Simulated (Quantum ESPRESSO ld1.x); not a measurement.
ld1.x (Quantum ESPRESSO 7.5) input

```
 &input
    atom='Am',
    iswitch=1,
    rel=1,
    lsd=1,
    dft='SLA-VWN',
    config='[Kr] 4d10 4f11 5s0 5p0',
    verbosity='high',
    prefix='ld1',
    max_out_wfc=37,
    file_charge='ld1.rho',
 /
```

Command: `OMP_NUM_THREADS=1 ld1.x < ld1.in > ld1.out`

It prints:

```
     Program LD1 v.7.5 starts

     --------------------------- All-electron run ----------------------------

     scalar relativistic calculation

     atomic number is 95.00
     dft =SLA-VWN   lsd =1 sic =0 latt =0  beta=0.20 tr2=1.0E-14
     Exchange-correlation= SLA-VWN
                           (   1   2   0   0   0   0   0)
     mesh =2145 r(mesh) =  99.29777 a.u. xmin = -8.00 dx = 0.00800
     1 Ry =  13.60569312 eV, c = 137.03599908

     n l     nl                  e(Ry)          e(Ha)          e(eV)
     1 0     1S 1( 1.00)   -9330.310279163   -4665.155139582-126945.3384006
     2 0     2S 1( 1.00)   -1847.043090258    -923.521545129 -25130.3014710
     2 1     2P 1( 3.00)   -1533.556939715    -766.778469857 -20865.1051084
     3 0     3S 1( 1.00)    -543.523695882    -271.761847941  -7395.0166112
     3 1     3P 1( 3.00)    -457.103033286    -228.551516643  -6219.2035965
     4 0     4S 1( 1.00)    -208.322442149    -104.161221074  -2834.3712185
     4 1     4P 1( 3.00)    -179.273004075     -89.636502038  -2439.1334787
     3 2     3D 1( 5.00)    -386.512101002    -193.256050501  -5258.7650346
     4 2     4D 1( 5.00)    -151.980946291     -75.990473146  -2067.8061158
     4 3     4F 1( 7.00)    -124.423170658     -62.211585329  -1692.8634774
     5 0     5S 1( 0.00)    -106.436528269     -53.218264134  -1448.1427407
     5 1     5P 1( 0.00)     -94.954686938     -47.477343469  -1291.9243311
     1 0     1S 2( 1.00)   -9330.311073692   -4665.155536846-126945.3492107
     2 0     2S 2( 1.00)   -1847.023465132    -923.511732566 -25130.0344576
     2 1     2P 2( 3.00)   -1533.538911556    -766.769455778 -20864.8598228
     3 0     3S 2( 1.00)    -543.211021780    -271.605510890  -7390.7624634
     3 1     3P 2( 3.00)    -456.771266985    -228.385633493  -6214.6896860
     4 0     4S 2( 1.00)    -207.880494754    -103.940247377  -2828.3582179
     4 1     4P 2( 3.00)    -178.862793151     -89.431396575  -2433.5522747
     3 2     3D 2( 5.00)    -386.247124134    -193.123562067  -5255.1598406
     4 2     4D 2( 5.00)    -151.577706095     -75.788853047  -2062.3197534
     4 3     4F 2( 4.00)    -123.962293676     -61.981146838  -1686.5929266
     5 0     5S 2( 0.00)    -106.231968578     -53.115984289  -1445.3595643
     5 1     5P 2( 0.00)     -94.775365468     -47.387682734  -1289.4845382

     final scf error:  2.8E-17 reached in  28 iterations

     Etot =  -59208.062887 Ry,  -29604.031444 Ha, -805566.734054 eV
     Total magnetization:    3.00 Bohr mag.

     Ekin =   70998.585733 Ry,   35499.292866 Ha,  965984.969645 eV
     Encl = -145213.089523 Ry,  -72606.544761 Ha,-1975724.733488 eV
     Eh   =   15868.320837 Ry,    7934.160418 Ha,  215899.503683 eV
     Exc  =    -861.879934 Ry,    -430.939967 Ha,  -11726.473893 eV

     normalization and overlap integrals

     s(1S/1S) =  1.000000  <r> =   0.0130  <r2> =    0.0002  r(max) =   0.0076
     s(1S/2S) = -0.058824
     s(1S/3S) = -0.025695
     s(1S/4S) = -0.013413
     s(1S/5S) = -0.007884
     s(2S/2S) =  1.000000  <r> =   0.0545  <r2> =    0.0035  r(max) =   0.0459
     s(2S/3S) = -0.017044
     s(2S/4S) = -0.008447
     s(2S/5S) = -0.004896
     s(2P/2P) =  1.000000  <r> =   0.0513  <r2> =    0.0032  r(max) =   0.0397
     s(2P/3P) = -0.012704
     s(2P/4P) = -0.006063
     s(2P/5P) = -0.003543
     s(3S/3S) =  1.000000  <r> =   0.1405  <r2> =    0.0226  r(max) =   0.1298
     s(3S/4S) = -0.006310
     s(3S/5S) = -0.003491
     s(3P/3P) =  1.000000  <r> =   0.1455  <r2> =    0.0246  r(max) =   0.1340
     s(3P/4P) = -0.005188
     s(3P/5P) = -0.002887
     s(4S/4S) =  1.000000  <r> =   0.2978  <r2> =    0.0999  r(max) =   0.2865
     s(4S/5S) = -0.002630
     s(4P/4P) =  1.000000  <r> =   0.3194  <r2> =    0.1156  r(max) =   0.3055
     s(4P/5P) = -0.002247
     s(3D/3D) =  1.000000  <r> =   0.1324  <r2> =    0.0205  r(max) =   0.1097
     s(3D/4D) = -0.003860
     s(4D/4D) =  1.000000  <r> =   0.3256  <r2> =    0.1214  r(max) =   0.3055
     s(4F/4F) =  1.000000  <r> =   0.3089  <r2> =    0.1094  r(max) =   0.2582
     s(5S/5S) =  1.000000  <r> =   0.5512  <r2> =    0.3386  r(max) =   0.5522
     s(5P/5P) =  1.000000  <r> =   0.5922  <r2> =    0.3922  r(max) =   0.5934
     s(1S/1S) =  1.000000  <r> =   0.0130  <r2> =    0.0002  r(max) =   0.0076
     s(1S/2S) = -0.058825
     s(1S/3S) = -0.025705
     s(1S/4S) = -0.013401
     s(1S/5S) = -0.007872
     s(2S/2S) =  1.000000  <r> =   0.0545  <r2> =    0.0035  r(max) =   0.0459
     s(2S/3S) = -0.017051
     s(2S/4S) = -0.008439
     s(2S/5S) = -0.004888
     s(2P/2P) =  1.000000  <r> =   0.0513  <r2> =    0.0032  r(max) =   0.0397
     s(2P/3P) = -0.012710
     s(2P/4P) = -0.006055
     s(2P/5P) = -0.003537
     s(3S/3S) =  1.000000  <r> =   0.1405  <r2> =    0.0226  r(max) =   0.1298
     s(3S/4S) = -0.006307
     s(3S/5S) = -0.003487
     s(3P/3P) =  1.000000  <r> =   0.1454  <r2> =    0.0245  r(max) =   0.1340
     s(3P/4P) = -0.005185
     s(3P/5P) = -0.002884
     s(4S/4S) =  1.000000  <r> =   0.2980  <r2> =    0.1000  r(max) =   0.2865
     s(4S/5S) = -0.002624
     s(4P/4P) =  1.000000  <r> =   0.3196  <r2> =    0.1157  r(max) =   0.3055
     s(4P/5P) = -0.002241
     s(3D/3D) =  1.000000  <r> =   0.1323  <r2> =    0.0204  r(max) =   0.1088
     s(3D/4D) = -0.003856
     s(4D/4D) =  1.000000  <r> =   0.3259  <r2> =    0.1216  r(max) =   0.3055
     s(4F/4F) =  1.000000  <r> =   0.3093  <r2> =    0.1097  r(max) =   0.2582
     s(5S/5S) =  1.000000  <r> =   0.5519  <r2> =    0.3394  r(max) =   0.5522
     s(5P/5P) =  1.000000  <r> =   0.5930  <r2> =    0.3932  r(max) =   0.5982

     ------------------------ End of All-electron run ------------------------
```

Run on one thread of a shared host, so times are rough (Intel(R) Xeon(R) Processor @ 2.60GHz): 0.93 s of CPU time, 0.96 s wall, 28 iterations on 2145 mesh points.
